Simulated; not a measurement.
F₃Ga, charge -1, doublet, at a GFN2-xTB geometry (such geometries of metal compounds can be far from the true shape) (a state made from the parent by changing its charge; the spin is typed, not shown lowest) (a gas-phase anion, which may not be bound at this level).

Input for the program:
Input:
```yaml
crystal:
  periodic: [false, false, false]
  atoms:
    - {symbol: Ga, position_ang: [-0.01722873, -0.01289214, 0.01677559]}
    - {symbol: F, position_ang: [-1.70650775, -1.08516163, 0.06884693]}
    - {symbol: F, position_ang: [-0.00265406, 1.82219157, -0.78423006]}
    - {symbol: F, position_ang: [1.67419195, -0.80060532, 0.73468508]}
basis:
  gaussian:
    orbitals: 3-21G.json
hamiltonian:
  xc: {name: SVWN5}
total_charge: -1
magnetization: {spin_polarized: true, initial_magnetization: 1}
```
The basis file holds 3-21G in the JSON format of the Basis Set Exchange.

Problem. Give the number of basis functions at the level the program with SVWN5/3-21G.

Solution. 50

Problem. Estimate the <S^2> that SVWN5/3-21G returns for this input.

Solution. 0.751

Problem. What is the computed total energy (SVWN5/3-21G)?

Solution. -2208.4900 Eh

A gas-phase anion may not be bound at this level; its values then depend on the basis.
